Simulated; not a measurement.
Q: These are the eigenvalues of the occupied orbitals of an atom or ion with whole-number occupations (hartree). Calculated with a radial shooting solver on a logarithmic mesh with Libxc functionals: scalar-relativistic Kohn-Sham, PBE, spin-polarised, spherical densities, point nucleus.

1s down: -4741.010
1s up: -4741.010
2s up: -901.9589
2s down: -901.9582
2p up: -736.7494
2p down: -736.7486
3s up: -231.5926
3s down: -231.5619
3p up: -186.2417
3p down: -186.2093
3d up: -149.7037
3d down: -149.6784
4s up: -61.22393
4s down: -61.20428
4p up: -46.44903
4p down: -46.43291
4d up: -32.55459
4d down: -32.53665
4f up: -18.15690
4f down: -18.12772
5s up: -14.66291
5s down: -14.56607
5p up: -10.01683
5p down: -9.88985
5d up: -5.38367
5d down: -5.23038
6s up: -2.99848
6s down: -2.85332
6p up: -1.86567
6p down: -1.75889
5f up: -1.18542

Which element is it, and in what charge state? The configuration may be excited. Open shells, if any, are filled with parallel spins first.

A: Z = 96, curium, charge +3: Cm3+ in [Rn] 5f7. The list shows which subshells hold electrons but not how many an open one holds; the 1s level, -4741 hartree, gives Z - s = 97.4 by -(Z - s)^2/2, which with screening and relativity narrows Z to a few neighbours, and the depths of the outer levels then fix element, charge and occupations together.

Time and hardware: the run behind this took 0.4 s of wall time on one thread (processor not recorded).
